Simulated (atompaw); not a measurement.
## Building the PAW (atompaw) potential for La (Z = 57) (LDA (PW92), scalar-relativistic).

```json
{
 "Element": "La (Z = 57)",
 "Generator": "atompaw 4.2.0.5",
 "Type": "PAW",
 "Functional": "LDA (PW92)",
 "Relativity": "scalar-relativistic",
 "Frozen core": "[Kr] 4d10",
 "Valence charge": "11",
 "Reference configuration": "4f0 5s2 5p6 5d1 6s0 6p0 (charge +2)",
 "Partial waves": "5s (bound): rc 2.25 bohr; 6s (bound, empty): rc 2.70 bohr; 5p (bound): rc 2.80 bohr; 6p (bound, empty): rc 3.00 bohr; 5d (bound): rc 3.00 bohr; 5d channel at 0.7 Ry: rc 3.00 bohr; 4f (bound, empty): rc 1.10 bohr; 4f channel at -0.3 Ry: rc 1.10 bohr",
 "Local potential": "troulliermartins scheme with l = 4 at 1 Ry, radius 2.25 bohr",
 "Core correction": "smooth core density matched at 1.70 bohr",
 "Augmentation charge": "besselshape compensation charge, radius 2.40 bohr; PAW radius 3.00 bohr; waves and projectors: custom polynom vanderbiltortho"
}
```

(1) Estimate the cutoffs (Ry, on a coarse ladder) from which the occupation-weighted sum of valence levels, in a spherical-Bessel basis at the reference potential, stays within 10 and 1 mRy of its value at 400 Ry.

(2) What does a ghost test show?

(3) Is the overlap operator S = 1 + Σ q|β⟩⟨β| positive definite (Bessel basis up to 400 Ry)?

Results:

(1) 10 Ry and 18 Ry. The cutoffs count occupied waves only; the empty 4f level needs 100 Ry at the loose tolerance.

(2) No extra level below or beside the all-electron valence levels (s, p, d, f tested).

(3) Yes: its lowest eigenvalue is 0.50 (s channel).

The atompaw run behind this took 13 s of wall time on one thread (processor not recorded).
